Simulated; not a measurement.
Species: Rf XI. Configuration: [Hg] 5f(5/2: 6, 7/2: 5) 6p(1/2: 2, 3/2: 1) (not the ground configuration). Method: Dirac Kohn-Sham, relativistic LDA (MacDonald-Vosko exchange, VWN5 correlation), spin-unpolarised, spherical densities, finite nucleus; Fermi nuclear charge, rms radius 5.95 fm (estimated from 0.836 A^(1/3) + 0.57 fm); computed with a radial shooting solver on a logarithmic mesh with Libxc functionals.

Normalised radial functions P(r) = r R(r) (large component), r in bohr:

```
   r/bohr * 5d3/2, o 5f7/2 (the largest magnitude, 1.45, reaches the edge; | marks zero, & curves that meet)
0.0007413                             &
0.0008561                             &
0.0009887                             &
 0.001142                             &
 0.001319                             &
 0.001511                             &
 0.001745                             &
 0.002015                             &
 0.002327                             &
 0.002688                             &
 0.003104                             &
 0.003585                             &
  0.00414                             &
 0.004781                             &
 0.005521                             &
 0.006377                             &
 0.007364                             &
 0.008505                             &
 0.009822                             &
  0.01134                             o*
   0.0131                             o*
  0.01501                             o*
  0.01733                             o *
  0.02002                             o *
  0.02312                             o  *
   0.0267                             o   *
  0.03083                             o    *
  0.03561                             o     *
  0.04113                             |o      *
   0.0475                             |o       *
  0.05485                             | o       *
  0.06335                             | o        *
  0.07316                             |  o       *
  0.08449                             |   o     *
  0.09758                             |     o *
   0.1127                             |    *  o
   0.1301                             *         o
   0.1491                        *    |          o
   0.1722                  *          |           o
   0.1989              *              |           o
   0.2297             *               |          o
   0.2652                *            |        o
   0.3063                      *      |    o
   0.3538                            o| *
   0.4086                      o      |          *
   0.4718                o            |                   *
   0.5449           o                 |                        *
   0.6293        o                    |                          *
   0.7268       o                     |                        *
   0.8394       o                     |                   *
   0.9694          o                  |             *
    1.119             o               |        *
    1.293                 o           |    *
    1.481                     o       |  *
    1.711                        o    |*
    1.976                          o  *
    2.282                            o*
    2.635                            o*
    3.043                             &
    3.514                             &
    4.059                             &
```

5d3/2: eigenvalue -338.95 eV, 2 radial nodes at r = 0.129, 0.345 bohr, <r> = 0.666 bohr, 90 % of the charge inside 0.962 bohr. 5f7/2: eigenvalue -170.17 eV, 1 radial node at r = 0.346 bohr, <r> = 0.853 bohr, 90 % of the charge inside 1.29 bohr.

Timing: the run behind this took 0.39 s (wall time) on one thread (processor not recorded).
